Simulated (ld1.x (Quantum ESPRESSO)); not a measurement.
## Po: variants of one ultrasoft potential

Base potential:

| Quantity | Value |
| --- | --- |
| Element | Po (Z = 84) |
| Generator | ld1.x (Quantum ESPRESSO) 7.5 |
| Type | ultrasoft |
| Functional | PBE |
| Relativity | fully relativistic |
| Frozen core | [Xe] 4f14 |
| Valence charge | 16 |
| Reference configuration | 5d10 6s2 6p4 |
| Partial waves | 6s (bound): rcut 1.50, rcutus 1.90 bohr; 6s channel at 0.25 Ry: rcut 1.50, rcutus 1.90 bohr; 6p (bound): rcut 1.90, rcutus 2.55 bohr; 6p channel at 0.75 Ry: rcut 1.90, rcutus 2.55 bohr; 5d (bound): rcut 1.45, rcutus 1.60 bohr; 5d channel at -1.2 Ry: rcut 1.45, rcutus 1.60 bohr |
| Local potential | all-electron potential smoothed inside 1.80 bohr (lloc = -2) |
| Core correction | none |
| Augmentation charge | PSQ, inside the norm-conserving radii |

Open shells are filled in proportion to 2j + 1 (rel_dist='average').

Cutoffs, loose and tight: the cutoffs (Ry, on a coarse ladder) from which the occupation-weighted sum of valence levels, in a spherical-Bessel basis at the reference potential, stays within 10 and 1 mRy of its value at 400 Ry. They do not see the model core or the augmentation charge, which bear on the density cutoff. Test errors are all-electron minus pseudo excitation energies from the reference, over the configurations 5d10 6s2 6p3; 5d10 6s2 6p2; 5d10 6s2 6p1; 5d10 6s2 6p0; 5d10 6s2 6p4.3; 5d9 6s2 6p5; 5d10 6s0 6p6. A dash means not determined; rows that change the core or the reference have their own tests. The largest error is taken over the tests solved by every variant that gives reliable tests at all: 5d10 6s0 6p6; 5d10 6s2 6p0; 5d10 6s2 6p1; 5d10 6s2 6p2; 5d10 6s2 6p3; 5d10 6s2 6p4.3.

Cutoffs are not given where the Bessel-basis levels miss the radial ones by over 6 mRy, ghosts where they miss by over 20 mRy; a channel whose overlap is not positive is not tested.

A file whose overlap is not positive is unfit for use, and its test errors describe a broken file.

```tsv
change	outcome	cutoff, loose	cutoff, tight	bound ghosts	largest test error (meV)
base	generated	55 Ry	100 Ry	none	+38
waves 6p (bound): rcut 1.88, rcutus 2.00 bohr; 6p channel at 0.75 Ry: rcut 1.88, rcutus 2.00 bohr	generated	55 Ry	100 Ry	none	+28
waves 6p (bound): rcut 1.90, rcutus 2.26 bohr; 6p channel at 0.75 Ry: rcut 1.90, rcutus 2.26 bohr	generated	55 Ry	100 Ry	none	+24
waves 6p (bound): rcut 1.90, rcutus 2.66 bohr; 6p channel at 0.75 Ry: rcut 1.90, rcutus 2.66 bohr	generated	55 Ry	100 Ry	none	+38
waves 6p (bound): rcut 1.90, rcutus 3.50 bohr; 6p channel at 0.75 Ry: rcut 1.90, rcutus 3.50 bohr	generated	55 Ry	100 Ry	none	-53
waves 6p (bound): rcut 1.90, rcutus 3.80 bohr; 6p channel at 0.75 Ry: rcut 1.90, rcutus 3.80 bohr	generated, overlap not positive	–	–	not determined (overlap not positive)	-196
```

Q: What comes out with this change to the base: waves 6p (bound): rcut 1.64, rcutus 1.74 bohr; 6p channel at 0.75 Ry: rcut 1.64, rcutus 1.74 bohr?

A: outcome: failed: chargeps: negative rho. Cause: the pseudo-density turned negative during the self-consistent test, most likely because a state had been found with a wrong node count and its wave set to zero before.

Q: What comes out with this change to the base: waves 6p (bound): rcut 1.90, rcutus 2.94 bohr; 6p channel at 0.75 Ry: rcut 1.90, rcutus 2.94 bohr?

A: outcome: generated, overlap not positive; bound ghosts: not determined (overlap not positive); largest test error (meV): -39. A file whose overlap is not positive is unfit for use, and its test errors describe a broken file.

Q: What comes out with this change to the base: waves 6p (bound): rcut 1.90, rcutus 3.20 bohr; 6p channel at 0.75 Ry: rcut 1.90, rcutus 3.20 bohr?

A: outcome: generated, overlap not positive; bound ghosts: not determined (overlap not positive); largest test error (meV): +35. A file whose overlap is not positive is unfit for use, and its test errors describe a broken file.

Reading the sweep of the p radius (base included, trends over the rows without a ghost): The loose cutoff stays near 55 Ry. The median size of the test errors (rows with all tests solved) is not monotonic: lowest 2.9 meV at 2.26 bohr, highest 10.7 meV at 2.55 bohr. The generation fails at 1.74 bohr.

Timing: 9 timed runs behind this (1 unconverged or failed) lasted 1.4 to 4 s of wall time each (median 3.5 s), on one thread (processor not recorded).
